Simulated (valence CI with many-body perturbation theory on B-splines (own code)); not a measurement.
Values are calculated unless marked as measured or tabulated.
A CI+MBPT run for Es LXXXVI

Level of theory: relativistic CI+MBPT: four valence electrons over a frozen Dirac-Fock core [Ne], radial functions for each j: 11 s, 11 p, 9 d, 7 f, 5 g, 2 h, 1 i, with the one-electron correlation potential Σ1 (screened to all orders), the two-electron term Σ2, the three-electron term Σ3, Breit, model QED; selected single and double excitations, second order for the rest (own B-spline code, finite nucleus).

Command, and the settings that its task file holds:

```sh
python run_cv.py task.json out
```

```
atom Es  Z=99  mass_number=252  rms_radius_fm=5.8505
core [Ne]
valence 3s2 3p2
avg = 1
basis = L
breit = 1
cap = 40000
capref = 1200
cscale = 1
de = 0.0
dress = 0
eps = 2e-08
h = 0.27
hh = 1
l2 = 3
lcore = 6
maxit = 60
n2 = 5
natural = 1
nlev = 60
nno = [7, 7, 6, 5, 4, 2, 1]
nroot = 26
nsp = [4, 4, 3, 2, 1, 0, 0]
pt2 = 1
qed = 1
rpa = 1
s1 = 1
s2 = 1
s3 = 1
screen = 1
tol = 2e-05
```

It took 3.5 min on 1 thread of Arm Neoverse V1, on a shared host.

Log. The first blocks belong to the next ion, which gives the ionisation energy. Fields: 2J, parity (1 odd), roots, reference size, generating configurations, candidates as configurations/state functions, variational space P, stored matrix elements, Davidson steps; e2 is the range of second-order energies in hartree. The first line gives the box (bohr), its intervals, the orbitals and the steps of their self-consistent field. Window is the range of levels sought, series limit the energy at which the first omitted orbital would enter, core excitation an estimate of the first excitation out of the core, left out the lowest levels not solved, and shifts from estimates the range by which levels moved from their first estimate, all in cm⁻¹.

```
rmax 1.3 intervals 53 orbitals 81 references ['3s2 3p2', '3s2 3p 3d', '3s 3p3', '3s2 3d2', '3s 3p2 3d'] scf 2 t 0.9
2J=1 par=1 roots 2 ref 37 generators 2 cand 2875/4168 P 1899/2851 nnz 1.6e+06 it 5
2J=1 par=1 roots 2 ref 37 generators 5 cand 2166/3152 P 2276/3430 nnz 2.1e+06 it 4
   second order: generators 7 cand 3016/4595 e2 -0.00001 -0.00000
reference levels 696, estimated 168, window 32010437 1/cm; series limit 87647069, core excitation 119649045
2J=0 par=0 roots 8 ref 34 generators 9 cand 13610/22758 P 5147/7999 nnz 4.4e+06 it 5
2J=0 par=0 roots 8 ref 34 generators 17 cand 11649/20895 P 9275/15687 nnz 1.5e+07 it 5
   second order: generators 19 cand 11518/22251 e2 -0.00004 -0.00000
2J=2 par=0 roots 11 ref 65 generators 6 cand 14985/63583 P 2557/7998 nnz 5.8e+06 it 5
2J=2 par=0 roots 11 ref 65 generators 14 cand 17432/70944 P 9972/39474 nnz 1.1e+08 it 8
   second order: generators 19 cand 14157/63423 e2 -0.00004 -0.00001
2J=4 par=0 roots 16 ref 89 generators 12 cand 20870/110835 P 2492/7997 nnz 6e+06 it 6
2J=4 par=0 roots 16 ref 89 generators 22 cand 19283/105421 P 9032/39994 nnz 1e+08 it 9
   second order: generators 25 cand 15649/89515 e2 -0.00048 -0.00013
2J=4 par=1 roots 11 ref 96 generators 10 cand 19342/101577 P 2399/7996 nnz 6.3e+06 it 4
2J=4 par=1 roots 11 ref 96 generators 18 cand 19237/105120 P 9235/39999 nnz 1e+08 it 5
   second order: generators 23 cand 12401/73117 e2 -0.00061 -0.00007
2J=2 par=1 roots 10 ref 79 generators 10 cand 19116/76720 P 2896/8000 nnz 5.7e+06 it 5
2J=2 par=1 roots 10 ref 79 generators 17 cand 17224/71294 P 10761/38277 nnz 8.9e+07 it 7
   second order: generators 22 cand 12203/59641 e2 -0.00011 -0.00001
2J=6 par=1 roots 7 ref 83 generators 8 cand 19569/112832 P 2487/8000 nnz 5.9e+06 it 5
2J=6 par=1 roots 7 ref 83 generators 14 cand 19430/117781 P 9024/39997 nnz 1e+08 it 8
   second order: generators 19 cand 15819/104053 e2 -0.00053 -0.00011
2J=6 par=0 roots 10 ref 64 generators 6 cand 18176/107444 P 1988/7998 nnz 6.5e+06 it 6
2J=6 par=0 roots 10 ref 64 generators 12 cand 19851/117508 P 7562/39997 nnz 1.2e+08 it 8
   second order: generators 15 cand 14277/85509 e2 -0.00031 -0.00015
2J=0 par=1 roots 5 ref 30 generators 6 cand 13531/22394 P 4925/8000 nnz 4.8e+06 it 4
2J=0 par=1 roots 5 ref 30 generators 9 cand 11700/20526 P 8189/13906 nnz 1.3e+07 it 5
   second order: generators 14 cand 8436/14620 e2 -0.00003 -0.00001
2J=8 par=0 roots 6 ref 44 generators 6 cand 17183/107079 P 2440/7997 nnz 6.5e+06 it 5
2J=8 par=0 roots 6 ref 44 generators 11 cand 17084/106506 P 8032/39990 nnz 1.2e+08 it 7
   second order: generators 17 cand 18735/145106 e2 -0.00018 -0.00006
2J=8 par=1 roots 2 ref 54 generators 4 cand 15811/94434 P 2085/7999 nnz 6.7e+06 it 4
2J=8 par=1 roots 2 ref 54 generators 4 cand 14524/88989 P 6930/32605 nnz 8.3e+07 it 5
   second order: generators 9 cand 13876/86623 e2 -0.00016 -0.00004
2J=10 par=0 roots 2 ref 17 generators 2 cand 8320/46741 P 2032/8000 nnz 9.4e+06 it 4
2J=10 par=0 roots 2 ref 17 generators 5 cand 12802/81176 P 4720/22876 nnz 6.2e+07 it 5
   second order: generators 8 cand 12506/75492 e2 -0.00007 -0.00005
2J=10 par=1 roots 1 ref 26 generators 2 cand 8706/52524 P 2171/7995 nnz 7.4e+06 it 4
2J=10 par=1 roots 1 ref 26 generators 3 cand 11566/77386 P 4235/19708 nnz 4.5e+07 it 5
   second order: generators 5 cand 12994/78797 e2 -0.00009 -0.00009
left out: unestimated 46393970, estimated 34376006, shifts from estimates -47 to 154
operators 0.8
```

The Davidson iterations converged.

The last digits are not significant, and no measured levels were compared; by estimate large intervals hold to a few tenths of a per cent, small ones and those within an open d or f shell to about a per cent.

```yaml
Valence_energy: -2093.365 hartree
Ionisation_energy: "13814 eV (NIST: 13810 ± 220 eV (theoretical))"
Reference_configurations_for_the_orbitals: 3s2 3p2, 3s2 3p 3d, 3s 3p3, 3s2 3d2, 3s 3p2 3d
Radial_orbitals: 81
Box_radius: 1.333 bohr
Largest_variational_space: 39999
Lowest_levels: (3s^2 3p1/2^2) J=0 0.00, (3s^2 3p1/2 3p3/2) J=1 12171, (3s^2 3p1/2 3p3/2) J=2 12268, (3s 3p1/2^2 3p3/2) J=2 14418, (3s 3p1/2^2 3p3/2) J=1 14675, (3s^2 3p1/2 3d3/2) J=2 14740, (3s^2 3p1/2 3d3/2) J=1 15356, (3s 3p1/2^2 3d3/2) J=1 17046, (3s 3p1/2^2 3d3/2) J=2 17139, (3s^2 3p1/2 3d5/2) J=2 17484, (3s^2 3p1/2 3d5/2) J=3 17513, (3s 3p1/2^2 3d5/2) J=3 19737, (3s 3p1/2^2 3d5/2) J=2 19909, (3s^2 3p3/2^2) J=2 24539 × 10³ cm⁻¹
```

Levels are named by their leading jj configuration (3d3/2^4 stands for four electrons in 3d with j = 3/2), which in mixed levels can hold well under half, so a name can repeat and another be missing.
